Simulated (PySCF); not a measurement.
CH4Cl2OSi2, SMILES Cl[Si]1([SiH2]OC1)Cl. Heavy atoms are numbered as in [Cl:1][Si:2]1([Cl:3])[CH2:4][O:5][SiH2:6]1. Hydrogens are named by the atom that carries them.

Coordinates come from a PBE-D3(BJ)/def2-SVP optimisation. The structure was generated by enumeration, and PubChem lists no compound with its InChIKey, so it may never have been made.

Method: PySCF with ωB97X/def2-TZVP.

ESP charges are fitted to the potential on shells at 1.4 to 2.0 van der Waals radii. Atomic charges (e), one atom of each kind:

```csv
atom,Mulliken,ESP fit,meta-Löwdin,Löwdin
Cl1,-0.20,-0.09,…,0.22
Si2,0.41,0.05,0.72,-0.37
C4 (CH2),-0.13,-0.02,…,-0.42
O5,-0.39,-0.37,-0.62,0.01
Si6 (SiH2),0.32,0.42,…,0.17
H on C4,0.12,0.10,0.12,0.12
H on Si6,-0.02,-0.06,-0.09,-0.04
```

Question: Some entries are withheld; supply them. (Estimate from the structure and the level; the computed values follow.)

Answer: 
- Cl1, meta-Löwdin: -0.28
- C4 (CH2), meta-Löwdin: -0.22
- Si6 (SiH2), meta-Löwdin: 0.63

Computed Mayer and Wiberg (Löwdin basis) orders of the bonds:
```json
[
 {"bond": "Cl1–Si2", "Mayer": "1.17", "Wiberg": "1.80"},
 {"bond": "Si2–Cl3", "Mayer": "1.17", "Wiberg": "1.80"},
 {"bond": "Si2–C4", "Mayer": "0.92", "Wiberg": "1.09"},
 {"bond": "C4–O5", "Mayer": "0.96", "Wiberg": "1.44"},
 {"bond": "Si2–Si6", "Mayer": "0.94", "Wiberg": "1.01"},
 {"bond": "O5–Si6", "Mayer": "1.07", "Wiberg": "1.43"}
]
```
